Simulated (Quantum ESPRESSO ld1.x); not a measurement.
Successive ionisation energies (eV) of one element, from differences of total energies of ions in their ground configurations, starting at charge 69: 8349.6, 8529.9, 8711.6, 9129.2, 9320.5, 9513.1, 9707.1, 10225.2, 10391.0, 10557.2, 10723.6, 12079.2, 12267.0. Method: Dirac Kohn-Sham, relativistic LDA (MacDonald-Vosko exchange, VWN5 correlation), spin-unpolarised, spherical densities, point nucleus; open shells fill j = l - 1/2 first; computed with ld1.x of Quantum ESPRESSO 7.5. Which element is it?

Answer. Plutonium (Z = 94). The first species listed is Pu69+ in [Ar] 3d7, the last Pu81+ in [Ne] 3s2 3p1.

Timing: 14 timed runs behind this took 0.6 to 1.1 s of wall time each (median 0.74 s), on one thread (processor not recorded).
